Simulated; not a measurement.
Results of a calculation; reference values are marked as such.
The chlorine ion Cl3+, 14 electrons, occupied as [Ne] 3s2 3p2.

Code: a radial shooting solver on a logarithmic mesh with Libxc functionals. Model: Dirac Kohn-Sham, PBE, spin-unpolarised, spherical densities, finite nucleus; open shells fill j = l - 1/2 first; Fermi nuclear charge, rms radius 3.3654 fm.

Energy parts (eV):
part                      energy
total                 -12478.881
kinetic                12547.089
electron-nucleus      -29170.378
Hartree                 4874.288
exchange-correlation    -729.881

Orbitals (lengths in bohr, moments of r in powers of bohr; <r^-3> diverges for s and p1/2):
orbital	occ.	eigenvalue (eV)	<r>	<1/r>	<r^-3>	small-component weight
1s1/2	2	-2797.455	0.09096	16.68	-	3.66e-03
2s1/2	2	-297.5089	0.4432	3.319	-	5.76e-04
2p1/2	2	-237.7540	0.4040	3.231	-	5.54e-04
2p3/2	4	-236.0470	0.4063	3.207	101.9	5.51e-04
3s1/2	2	-58.8422	1.396	0.9931	-	1.11e-04
3p1/2	2	-45.2046	1.515	0.8949	-	9.45e-05
3p3/2	0	-45.0204	1.520	0.8910	11.06	9.41e-05
3d3/2	0	-25.9885	1.825	0.6757	0.7158	5.58e-05
3d5/2	0	-25.9771	1.826	0.6752	0.7129	5.58e-05
4s1/2	0	-20.4567	3.273	0.4167	-	3.39e-05

The highest occupied level is 3p1/2 at -45.205 eV. For comparison, the ionisation energy in NIST's Atomic Spectra Database is 53.2 eV (semi-empirical). In exact Kohn-Sham theory the highest level is minus the ionisation energy, but local and semilocal functionals leave it too shallow, through self-interaction and a potential that decays too fast; potentials with the right tail come closer. The density falls to 0.001 e/bohr^3 at r = 3.05 bohr. Summed over all electrons, <r^2> = 11.50 bohr^2, which gives a Langevin (diamagnetic) susceptibility term of -9.11 x 10^-6 cm^3/mol.

Beside tabulated values, note that spin-unpolarised runs miss the spin-polarisation part of the exchange energy of open shells.

Time and hardware: the run behind this took 0.11 s of wall time on one thread (processor not recorded).
